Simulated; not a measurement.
Cu(pzH)F (C3H4CuFN2), relaxed as a singlet with RKS PBE-D4/def2-SVP, starting from the GFN2-xTB geometry. Force threshold 0.02 eV/Å.

Start:

```xyz
11

Cu    1.497   -0.993   -1.736
N     0.401   -0.292   -0.422
C     0.240   -0.691    0.836
C    -0.685    0.128    1.487
C    -1.078    1.050    0.546
N    -0.406    0.766   -0.585
H     0.781   -1.531    1.220
H    -1.013    0.050    2.502
H    -1.770    1.865    0.606
H    -0.455    1.244   -1.472
F     2.487   -1.597   -2.981
```

```tsv
step	energy (eV)	largest force component (eV/Å)	SCF passes
1	-53485.0836	1.288	24
2	-53485.1726	0.654	23
3	-53485.1897	0.092	24
4	-53485.1901	0.039	24
5	-53485.1902	0.036	24
6	-53485.1903	0.011	24
```

Force components are those of the run's own axes.

End:

```xyz
11

Cu    1.4964   -0.9798   -1.7633
N     0.4117   -0.2980   -0.4268
C     0.2412   -0.6973    0.8527
C    -0.6957    0.1287    1.5107
C    -1.0921    1.0622    0.5551
N    -0.4068    0.7689   -0.5828
H     0.8030   -1.5584    1.2305
H    -1.0400    0.0561    2.5467
H    -1.7975    1.8986    0.5969
H    -0.4393    1.2375   -1.4892
F     2.5191   -1.6185   -3.0306
```

By distances, no bond broke or formed. The bond that changes most is Cu1–F11, from 1.70 to 1.75 Å (atoms count from 1).

No frequencies were taken in this run, so the end may be a saddle point.

It took 12 s on 4 threads of Intel Xeon on a shared host.
